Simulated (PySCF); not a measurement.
Species: C₂H₆O₂Si.
Numbering: `[CH2:1]=[CH:2][SiH:3]([OH:4])[OH:5]` (hydrogens: H6, H7 on C1; H8 on C2; H9 on Si3; H10 on O4; H11 on O5)

Level of theory: PBE0-D3(BJ)/def2-SVP geometry optimisation, gas phase in PySCF.

Entries marked ? are missing. Bonds in one row agree within 0.01 Å.

| coordinate | value |
| --- | --- |
| C1=C2 | ? |
| C2–Si3 | ? |
| Si3–O4 | ? |
| Si3–O5 | ? |
| C1–H6 | 1.096 Å |
| C1–H7 | 1.096 Å |
| C2–H8 | 1.098 Å |
| Si3–H9 | 1.499 Å |
| O4–H10, O5–H11 | 0.961 Å |
| C2–C1–H6 | 121.1° |
| C2–C1–H7 | ? |
| H6–C1–H7 | 116.5° |
| C1–C2–Si3 | ? |
| C1–C2–H8 | 118.8° |
| Si3–C2–H8 | 120.2° |
| C2–Si3–O4 | 110.5° |
| C2–Si3–O5 | 107.3° |
| C2–Si3–H9 | 111.2° |
| O4–Si3–O5 | 108.5° |
| O4–Si3–H9 | ? |
| O5–Si3–H9 | ? |
| Si3–O4–H10 | 116.4° |

**Question.** Fill in the missing values.

**Answer.** 
- C1=C2 = 1.338 Å, drawn double (terminal =CH2 carbon to alkene CH carbon); 0.12 Å below the sum of covalent radii, 1.46 Å.
- C2–Si3 = 1.854 Å, drawn single (alkene CH carbon to oxygen-bound silicon); 0.01 Å above the sum of covalent radii, 1.84 Å.
- Si3–O4 = 1.667 Å, drawn single (oxygen-bound silicon to silanol oxygen); 0.10 Å below the sum of covalent radii, 1.77 Å.
- Si3–O5 = 1.655 Å, drawn single (oxygen-bound silicon to silanol oxygen); 0.11 Å below the sum of covalent radii, 1.77 Å.
- C2–C1–H7 = 122.4°, at the terminal =CH2 carbon; the outer atoms are 2.136 Å apart.
- C1–C2–Si3 = 121.0°, at the alkene CH carbon; the outer atoms are 2.789 Å apart.
- O4–Si3–H9 = 108.4°, at the oxygen-bound silicon; the outer atoms are 2.570 Å apart.
- O5–Si3–H9 = 110.8°, at the oxygen-bound silicon; the outer atoms are 2.598 Å apart.

Radii are Cordero's, carbon taken as 0.76, 0.73 or 0.69 Å for four, three, and two or fewer neighbours.

Stationary, but not proved a minimum. One conformer, not necessarily the lowest (C1–C2–Si3–O4 0°, C2–Si3–O4–H -92°, C2–Si3–O5–H -178°).

Hardware: Arm Neoverse N1, one thread, no GPU, shared host with 64 logical CPUs at a one-minute load of 61. Cost: 56 s, 0.43 GiB resident at most. These figures are those of the optimisation.
